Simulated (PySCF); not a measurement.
Identify the unknown among the candidates.

All candidates are C5H5NO.

* Dipole: 1.32 D [B97-2/pcSseg-2]
* 1H NMR: chemical shifts (computed TMS as zero) by class: 8.47 (1 H), 8.32 (1 H), 7.35 (1 H), 7.32 (1 H), 4.17 (1 H) ppm [GIAO B97-2/pcSseg-2]
* NMR, other nuclei: isotropic shieldings of nuclei other than C and H, by class: -98 (1 N), 226 (1 O) ppm [GIAO B97-2/pcSseg-2]
* 13C NMR: chemical shifts (computed TMS as zero) by class: 160.3 (1 C), 149.3 (1 C), 142.6 (1 C), 130.1 (1 C), 126.7 (1 C) ppm [GIAO B97-2/pcSseg-2]
* Rotational structure: rotational constants A, B, C: 5.900, 2.721, 1.862 GHz [PBE0-D3(BJ)/def2-TZVP]

The electronic properties come from PySCF, for the isolated species, density fitting. Levels stand in brackets. The structure is a single PBE0-D3(BJ)/def2-TZVP conformer in the gas phase; no vibrational or solvent corrections. Each NMR value is the plain mean over a class of atoms that symmetry, rotation or inversion makes alike.

Question: Which candidate is it?
A. `Oc1cccnc1` (3-hydroxypyridine)
B. `[O-][n+]1ccccc1` (pyridine-N-oxide)
C. `Oc1ccccn1` (2-hydroxypyridine)
D. `Oc1ccncc1` (4-hydroxypyridine)

Answer: A. It is `Oc1cccnc1`. Numbering: `[OH:1][c:2]1[cH:3][cH:4][cH:5][n:6][cH:7]1`. Its formula, C5H5NO, gives 4 degrees of unsaturation: 1 ring and 3 π bonds in the structure found (Kekulé form). 5 carbons fall into 5 classes; from least to most shielded: aromatic carbon bearing oxygen [C2] (160.3 ppm), aromatic CH next to a ring nitrogen [C5] (149.3 ppm), aromatic CH next to a ring nitrogen [C7] (142.6 ppm), aromatic CH carbon [C4] (130.1 ppm), aromatic CH carbon [C3] (126.7 ppm). Hydrogen classes from least to most shielded: 1 H on an aromatic CH next to a ring nitrogen, C5 (8.47 ppm), 1 H on an aromatic CH next to a ring nitrogen, C7 (8.32 ppm), 1 H on an aromatic CH carbon, C3 (7.35 ppm), 1 H on an aromatic CH carbon, C4 (7.32 ppm), 1 H on a phenol-type oxygen, O1 (4.17 ppm). The other shieldings belong to: -98 ppm, pyridine-type nitrogen [N6]; 226 ppm, phenol-type oxygen [O1]. The optimised geometry has point group Cs and is an asymmetric top.

The others, at the same levels:
- `Oc1ccncc1` fails: it has 3 carbon classes against 5; its computed 13C shifts are 170.3 (1 C), 159.8 (2 C), 114.5 (2 C) ppm, 1H shifts are 8.69 (2 H), 6.73 (2 H), 4.40 (1 H) ppm and dipole moment is 2.74 D (against 1.32 D).
- `[O-][n+]1ccccc1` fails: it has 3 carbon classes against 5; its computed 13C shifts are 146.9 (2 C), 132.4 (2 C), 123.7 (1 C) ppm, 1H shifts are 8.22 (2 H), 7.30 (2 H), 6.95 (1 H) ppm and dipole moment is 4.11 D (against 1.32 D).
- `Oc1ccccn1` fails: its computed 13C shifts are 170.8 (1 C), 156.0 (1 C), 146.2 (1 C), 121.4 (1 C), 112.5 (1 C) ppm and 1H shifts are 8.33 (1 H), 7.79 (1 H), 6.96 (1 H), 6.86 (1 H), 5.62 (1 H) ppm.

Each candidate is one conformer, not necessarily the lowest. Dipoles, sizes and rotational constants follow the conformer. The torsions of the flexible species, by atom-mapped SMILES:
- `[OH:1][c:2]1[cH:3][cH:4][cH:5][n:6][cH:7]1`: H–O1–C2–C3 180°
- `[OH:1][c:2]1[cH:3][cH:4][n:5][cH:6][cH:7]1`: H–O1–C2–C3 180°
- `[OH:1][c:2]1[cH:3][cH:4][cH:5][cH:6][n:7]1`: H–O1–C2–C3 180°

Wall time of the runs with 12 atoms in the input: B97-2/pcSseg-2 NMR shielding (4 runs), 40 to 51 s each; PBE0-D3(BJ)/def2-TZVP geometry optimisation, 3.9 min. They ran on one thread of Arm Neoverse V1. Each time covers all that its run computed. The hosts were shared with other jobs, which can slow a run.
